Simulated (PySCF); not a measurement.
**Löwdin shares of the frontier orbitals**

C7H7NS.
Cartesian coordinates in Å at the GFN2-xTB level; atoms count from 1:
```
atom  x, y, z in Å
N1     4.6940    0.6768   -0.5642
C2     3.5573    0.7510   -0.4714
C3     2.1243    0.8150   -0.3459
C4     1.5583   -0.5369    0.1281
C5     0.1159   -0.4632    0.2416
C6    -1.0721   -0.3442    0.3480
C7    -2.5154   -0.2115    0.4267
C8    -3.1323   -0.3811   -0.9196
S9    -4.2369    0.6155   -1.5423
H10    1.8684    1.6013    0.3704
H11    1.6962    1.0801   -1.3171
H12    1.9876   -0.7986    1.0996
H13    1.8253   -1.3213   -0.5862
H14   -2.9031   -0.9965    1.0885
H15   -2.7861    0.7601    0.8482
H16   -2.7892   -1.2377   -1.4931
```

Method: PySCF, TDDFT PBE0/def2-SVPD, vertical, gas phase, core orbitals frozen in the response.

Frontier orbitals with the atoms that hold most of them (Löwdin shares over 4%, at most four atoms; ? is withheld):

```
orbital  ε (eV)                           atoms
 LUMO+2    0.29  C6 16%, C2 16%, C5 15%, C4 10%
 LUMO+1    0.07  C5 14%, C3 13%, C2 10%, C4 10%
   LUMO       ?           S9 44%, C8 41%, C7 5%
   HOMO   -6.87                               ?
 HOMO-1   -8.19                               ?
 HOMO-2   -8.28    C6 37%, C5 35%, C4 7%, C7 5%
 HOMO-3   -9.14           S9 47%, C8 33%, C7 7%
```

(1) Which atoms hold the HOMO, and with what shares?

(2) Give the leading atoms of the HOMO-1.

(3) What is the LUMO energy, and the HOMO–LUMO gap?

Results:

(1) S9 (bonded to C) 74%; C8 (bonded to C, S and H) 14%; C7 (bonded to 2 C and 2 H) 4%. By element: sulfur 74%, carbon 18% or more.

(2) C5 (bonded to 2 C) 34%; C6 (bonded to 2 C) 34%; C7 (bonded to 2 C and 2 H) 7%; C4 (bonded to 2 C and 2 H) 6%.

(3) ε(LUMO) = -2.61 eV; the gap is 4.26 eV (0.1565 hartree).

Problem. How does S1 compare with the orbital gap of 4.26 eV?

Solution. S1 is at 2.44 eV (f = 0.0002), 1.82 eV below the gap, made of HOMO→LUMO (99%). 

Problem. Give energy, strength and leading configuration of S1, S2 and S3, and follow the Löwdin shares of the leading atoms from the occupied to the empty orbital.

Solution. 
- S1 (2.44 eV, f 0.0002), HOMO→LUMO (99%): S9 74% → 44%, C8 14% → 41%; low, almost dark, from the terminal sulfur into the C=S bond, the pattern of n→π*
- S2 (4.54 eV, f 0.0058), HOMO-1→LUMO (76%): C5 34% → at most 4%, C6 34% → at most 4%, S9 at most 6% → 44%, C8 at most 6% → 41%
- S3 (4.61 eV, f 0.047), HOMO-2→LUMO (75%): C6 37% → at most 4%, C5 35% → at most 4%, S9 at most 5% → 44%, C8 at most 5% → 41%

Löwdin shares depend on the basis, the more so with diffuse functions.

One conformer stands for the species.

The TDDFT PBE0/def2-SVPD run behind this (16 atoms in its input) took 79 s of wall time on one thread of Arm Neoverse N1, with a peak memory of 1.1 GiB. The host was shared, so the time is rough.
